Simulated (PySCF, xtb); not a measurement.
Si(H)(F)(OMe)(NH2) (CH6FNOSi), SMILES CO[SiH](N)F.

GFN2-xTB in xtb at its own geometry gives an orbital gap of 6.99 eV and a dipole moment of 1.17 D.

Coordinates come from a B3LYP-D3(BJ)/def2-SVP optimisation. The structure was generated by enumeration, and PubChem lists no compound with its InChIKey, so it may never have been made. One conformer was computed; it need not be the lowest.

Task: What does PBE0/def2-TZVP (PySCF) give? (An estimate is asked for; the answer gives what the named calculation found.)

Result: gap 8.88 eV (levels -7.96 and 0.93 eV), dipole 0.98 D.
